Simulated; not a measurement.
A set of 12 reactions (ligand exchange), with CCSD(T)/CBS values in kJ/mol:

```tsv
reaction	ΔE
`BN(C=C)[SiH2]Cl` + `C[NH][GeH2][Cl]` → `C[N]([SiH2]Cl)[GeH2][Cl]` + `BNC=C`	-28.5
`BN(C=C)[SiH2]Cl` + `CB(N)N` → `BNB(C)N` + `C=CN[SiH2]Cl`	-4.1
`C[CH2][In]([NH2])[NH2]` + CH₃OH → `C[O][In]([NH2])[NH2]` + `CC`	-47.3
`[BH2][GaH][Se]C` + `CCO` → `[BH2][GaH][O]CC` + `C[SeH]`	49.7
`F[SiH2]/C=C/[SiH3]` + NH₃ → `N[SiH2]/C=C/[SiH3]` + H–F	84.3
`CO[SiH2]N[SiH3]` + CH₃OH → `CO[SiH2]OC` + `N[SiH3]`	-37.1
`F[SiH2]/C=C/[SiH3]` + `O=CO` → `O=CO[SiH2]F` + `C=C[SiH3]`	-90.1
`C[CH](F)[GeH3]` + `C=CCN` → `C=CC[NH][GeH3]` + `CCF`	-38.0
`CCSP` + `N=C=O` → `O=C=NP` + `CCS`	21.5
`C[O][Ga]([OH])[Cl]` + NH₃ → `C[O][Ga]([NH2])[OH]` + HCl	79.3
`[NH2][Zn][N]([SiH3])[SiH3]` + NH₃ → `[NH2][Zn][NH2]` + `[SiH3]N[SiH3]`	30.1
`CS[SiH2]CF` + NH₃ → `CS[SiH2]N` + `CF`	-72.4
```

Gas-phase electronic energies from the program, PBE0-D4/def2-TZVP geometries. CCSD(T)/CBS adds triple-zeta CCSD(T) − MP2 to the extrapolated MP2 energy (def2 sets, frozen cores). This one scheme is used for every species. Double bonds are as drawn, so ΔE can hold a change between cis and trans. Functionals use def2-TZVPP. B3LYP here is the variant with VWN-RPA as its local correlation; programs differ in this. def2 core potentials past Kr. For Ga, Ge, In, Se outer-core shells are correlated without core-valence functions, which leaves a few kJ/mol of doubt a bond. Scalar relativity is left out up to krypton. One conformer a species, not always the lowest.

Q: Give the mean, mean absolute and largest difference (level minus CCSD(T)/CBS, kJ/mol) for: PBE-D4, PBE0-D4, B3LYP-D4, ωB97X-V, PBE, MP2/def2-TZVPP, CCSD/def2-TZVPP, CCSD(T)/def2-TZVPP, HF/def2-QZVPP, MP2/def2-QZVPP, SCS-MP2/def2-QZVPP, HF/CBS(def2), MP2/CBS(def2), CCSD/CBS(def2). (Best estimate.)

A: The calculation gave: 
| level | mean | mean absolute | largest |
| --- | --- | --- | --- |
| PBE-D4 | 2.8 | 5.5 | 17.0 |
| PBE0-D4 | 2.3 | 4.5 | 12.1 |
| B3LYP-D4 | -1.2 | 3.4 | 5.9 |
| ωB97X-V | -1.3 | 3.4 | -7.2 |
| PBE | 1.6 | 5.7 | 16.0 |
| MP2/def2-TZVPP | -0.9 | 2.4 | -5.8 |
| CCSD/def2-TZVPP | -1.6 | 2.6 | -8.0 |
| CCSD(T)/def2-TZVPP | -0.7 | 1.7 | -5.2 |
| HF/def2-QZVPP | -6.7 | 11.9 | -21.1 |
| MP2/def2-QZVPP | -0.7 | 1.7 | -4.7 |
| SCS-MP2/def2-QZVPP | -2.5 | 3.2 | -6.4 |
| HF/CBS(def2) | -6.8 | 12.0 | -21.2 |
| MP2/CBS(def2) | -0.2 | 1.8 | -4.4 |
| CCSD/CBS(def2) | -0.9 | 1.4 | -3.4 |

The largest T1 diagnostic in the set is 0.018, for `N=C=O` (customary mark 0.02).

CCSD(T)/CBS is a level of theory with its own doubt, and the functionals carry their triple-zeta basis error, so these figures describe this set and don't rank the functionals.

Wall times of runs on species here (2 to 14 atoms): PBE-D4/def2-TZVPP single point (42 runs), 0.2 to 7.5 s each on 2 to 4 threads, plus one NVIDIA H100 GPU for 2 of the runs; wB97X-V/def2-TZVPP single point (42 runs), 0.4 to 18 s each on 2 to 4 threads, plus one NVIDIA H100 GPU for 2 of the runs; PBE0-D4/def2-TZVP relaxation (42 runs), 0.65 s to 2.7 min each on 2 to 4 threads, plus one NVIDIA H100 GPU for 3 of the runs; PBE0-D4/def2-TZVP vibrational analysis (38 runs), 1.2 s to 5.3 min each on 2 to 4 threads. They ran on various AMD EPYC, Arm Neoverse and Intel Xeon processors (where recorded). Some hosts and some GPUs were shared, and the program was a development build.
